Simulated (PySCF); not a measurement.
An unknown gives this computed stick spectrum. Computed with TDDFT CAM-B3LYP/def2-SVPD, vertical, gas phase, core orbitals frozen in the response in PySCF. Geometries: PBE0-D3(BJ)/def2-SVP, one conformer each.

```json
{"state": "S1", "E (eV)": "5.80", "f": "0.0029"}
{"state": "S2", "E (eV)": "6.45", "f": "0.398"}
{"state": "S3", "E (eV)": "7.27", "f": "0.0062"}
{"state": "S4", "E (eV)": "7.42", "f": "0.0016"}
{"state": "S5", "E (eV)": "7.64", "f": "0.0033"}
{"state": "S6", "E (eV)": "7.74", "f": "0.0025"}
{"state": "S7", "E (eV)": "7.93", "f": "0.016"}
{"state": "S8", "E (eV)": "8.01", "f": "0.021"}
{"state": "S9", "E (eV)": "8.09", "f": "0.083"}
{"state": "S10", "E (eV)": "8.17", "f": "0.0025"}
```

Triplets computed (Tamm–Dancoff): 3.90, 5.23, 6.99, 7.10 eV.

Orbital energies (eV): HOMO-3 -10.81, HOMO-2 -10.43, HOMO-1 -9.67, HOMO -9.12, LUMO 0.13, LUMO+1 1.19, LUMO+2 1.29.

Question: Which candidate is it? All have the formula C3H10Si2.
A. `CC1[SiH2]C[SiH2]1`
B. `C[SiH2]/C=C\[SiH3]`
C. `C[SiH]1C[SiH2]C1`

Answer: B. Its S1, at 5.80 eV, is the lowest among the candidates; the nearest of the others has S1 at 6.35 eV. S1 is HOMO-1→LUMO (96%). Löwdin shares by element: HOMO carbon 65% or more, silicon 14% (atoms not listed hold the other 20%); LUMO carbon 61% or more, silicon 20% (atoms not listed hold the other 19%). At the same level the other candidates give, for their lowest levels:
- `C[SiH]1C[SiH2]C1`: 6.64 eV (f 0.001); 6.87 eV (f 0.001); 7.07 eV (f 0.001); 7.50 eV (f 0.000); 7.71 eV (f 0.067); T1 6.42 eV; HOMO -8.77, LUMO 1.17 eV
- `CC1[SiH2]C[SiH2]1`: 6.35 eV (f 0.002); 6.91 eV (f 0.004); 7.29 eV (f 0.060); 7.45 eV (f 0.036); 7.55 eV (f 0.005); T1 6.10 eV; HOMO -8.78, LUMO 0.81 eV

Conformer computed: `[CH3:1][SiH2:2]/[CH:3]=[CH:4]\[SiH3:5]`: C1–Si2–C3–C4 -176°.

Cost: 3 timed runs behind this (TDDFT CAM-B3LYP/def2-SVPD; inputs of 15 atoms) took 79 s to 1.7 min of wall time each, on one thread of Arm Neoverse V1 or Intel Xeon Platinum 8488C (where recorded). Some hosts were shared with other jobs, which can slow a run.
